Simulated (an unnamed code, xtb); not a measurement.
PBE against B3LYP (VWN5) for H9Si4 (SMILES [SiH3][Si]([SiH3])[SiH3]), multiplicity 2. Each level is taken at its own relaxed geometries (xtb for GFN2-xTB; the unnamed code for the rest; where no basis is named, def2-TZVP; DFT functionals carry a dispersion term only where D3 is named).

The structure compared is the lowest at B3LYP (VWN5) among those that both levels reach and that pass the checks made (modes over 15 cm⁻¹, clear bonding, no singlet with degenerate open orbitals and, where defined, T1 under 0.022 for singlets or 0.03 for open shells and <S²> within 0.1 of the pure value). Its geometry at B3LYP (VWN5):

```xyz
13

Si    -0.6386     2.2043     0.0349
Si     0.0196     0.0195    -0.4860
Si     2.2284    -0.5497     0.0386
Si    -1.5865    -1.6515    -0.1593
H      0.3759     3.1643    -0.4659
H     -0.7887     2.4099     1.4996
H     -1.9414     2.5011    -0.6100
H      2.4443    -0.6635     1.5051
H      3.1497     0.4887    -0.4856
H      2.5696    -1.8533    -0.5823
H     -2.8710    -1.2357    -0.7747
H     -1.8284    -1.9218     1.2824
H     -1.1330    -2.9121    -0.7971
```
Charge 0, spin multiplicity 2.

```
quantity                               GFN2-xTB    PBE  B3LYP (VWN5)  PBE − B3LYP (VWN5)
-------------------------------------  --------  -----  ------------  ------------------
mean Si–H bond (Å)                        1.468  1.498         1.485              +0.013
mean Si–Si bond (Å)                       2.316  2.336         2.341              -0.005
highest mode (cm⁻¹)                        2218   2165          2222                 -57
harmonic zero-point energy (kcal/mol)     44.55  45.57         47.23               -1.66
```

The ab initio and DFT runs are unrestricted. Only some starts were tried; other isomers or loose complexes may lie lower. Modes are matched by rank, not by symmetry. 

B3LYP (VWN5) is itself an approximate functional, so these are differences between two approximations. Differences are taken before rounding.
Like structures have the same bonds, angles within 12° and torsions within 30°; open shells and d-metal species must also agree within 0.045 Å and 12 % in the top mode, and such a diatomic may not be both longer by over 0.015 Å and stiffer by over 3 % at one level, to screen out the grossest mismatches of electronic state.
GFN2-xTB: This xTB method has no spin polarisation; the multiplicity only sets the occupations.
Bonds are judged by distance (1.2 times the sum of covalent radii, 1.32 for bridging hydrogen, 1.5 where pieces are held stiffly; atoms across a flat four-ring of two O, N, S or halogen bridges, and doubly bridged s-block atoms, are not joined).
